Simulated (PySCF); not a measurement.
Stepwise substitution at one centre (Ga OCH3-C2H5). Isolated molecules, 0 K electronic values unless said otherwise. One relaxed conformer stands for each flexible species; it need not be the lowest. Strings in code marks are SMILES.

These are ωB97X-D3(BJ)/def2-TZVP // PBE0-D3(BJ)/def2-SVP (PySCF 2.14.0) values and carry that method's errors. Delta-SCF ions had no search for a lower state. Excitations are Tamm–Dancoff values on a coarser integration grid. The basis has no diffuse functions, so Rydberg states are missing or too high.

```csv
species,HOMO–LUMO gap (eV),S1 excitation (TDA) (eV),T1 excitation (TDA) (eV),vertical ionisation energy (Delta-SCF) (eV)
0 of 3 OCH3 replaced by C2H5 (`C[O][Ga]([O]C)[O]C`),11.77,(withheld),5.90,10.25
1 of 3 OCH3 replaced by C2H5 (`C[CH2][Ga]([O]C)[O]C`),11.76,6.65,6.26,9.73
2 of 3 OCH3 replaced by C2H5 (`C[CH2][Ga]([CH2]C)[O]C`),(withheld),5.61,5.38,(withheld)
3 of 3 OCH3 replaced by C2H5 (`[CH2](C)[Ga]([CH2]C)[CH2]C`),(withheld),5.21,4.96,8.94
```

Question: What belongs in the gaps?

Answer: 
- 0 of 3 OCH3 replaced by C2H5 (`C[O][Ga]([O]C)[O]C`), S1 excitation (TDA) (eV): 6.25
- 2 of 3 OCH3 replaced by C2H5 (`C[CH2][Ga]([CH2]C)[O]C`), HOMO–LUMO gap (eV): 10.95
- 2 of 3 OCH3 replaced by C2H5 (`C[CH2][Ga]([CH2]C)[O]C`), vertical ionisation energy (Delta-SCF) (eV): 9.12
- 3 of 3 OCH3 replaced by C2H5 (`[CH2](C)[Ga]([CH2]C)[CH2]C`), HOMO–LUMO gap (eV): 10.58
